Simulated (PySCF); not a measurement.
# How methods differ on the ionisation energy of Pu

Pu [Rn] 5f6 7s2 (7F) → Pu⁺ [Rn] 5f6 7s1 (8F), as a difference of total energies. All numbers are calculated (PySCF 2.14, scalar relativity by spin-free X2C-1e, in cc-pVDZ-X2C). The calculations carry no spin-orbit coupling.

```csv
method,ionisation energy (eV)
UHF,4.735
MN15,6.295
BLYP,5.886
TPSS,5.615
```

The reference lies between the lowest fine-structure levels, while these numbers refer to the centres of the terms.

For comparison: 6.026 eV (measured; NIST Atomic Spectra Database, ionization energies).
